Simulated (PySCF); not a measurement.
C2H5ClO2Si, SMILES CC(=O)O[SiH2]Cl. Heavy atoms are numbered as in [SiH2:1]([Cl:2])[O:3][C:4]([CH3:5])=[O:6]. Hydrogens are named by the atom that carries them.

Geometry optimised at PBE0-D3(BJ)/def2-SVP. Other conformers were not sampled.

All values below come from B3LYP/def2-TZVP (PySCF).

ESP charges are fitted to the potential on shells at 1.4 to 2.0 van der Waals radii. Atomic charges (e), one atom of each kind:

| atom | IAO | Mulliken | meta-Löwdin | ESP fit | Löwdin |
|---|---|---|---|---|---|
| Si1 (SiH2) | 1.04 | 0.54 | 0.91 | 0.28 | -0.06 |
| Cl2 | -0.31 | [?] | -0.28 | -0.11 | 0.23 |
| O3 | -0.61 | [?] | -0.57 | -0.39 | 0.14 |
| C4 | 0.55 | [?] | 0.54 | 0.88 | -0.52 |
| C5 (CH3) | -0.46 | -0.33 | -0.37 | -0.71 | -0.25 |
| O6 | -0.45 | [?] | -0.44 | -0.54 | 0.13 |
| H on Si1 | -0.13 | -0.03 | -0.10 | 0.01 | -0.04 |
| H on C5 | 0.17 | 0.13 | 0.14 | 0.20 | 0.14 |

### Question
Complete the blanks. (Estimate from the structure and the level; the computed values follow.)

### Answer

- Cl2, Mulliken: -0.23
- O3, Mulliken: -0.34
- C4, Mulliken: 0.34
- O6, Mulliken: -0.31

Computed Mayer and Wiberg (Löwdin basis) orders of the bonds:
```csv
bond,Mayer,Wiberg
Si1–Cl2,1.18,1.87
Si1–O3,1.00,1.37
O3–C4,1.10,1.65
C4–C5,0.97,1.27
C4–O6,2.02,2.67
```
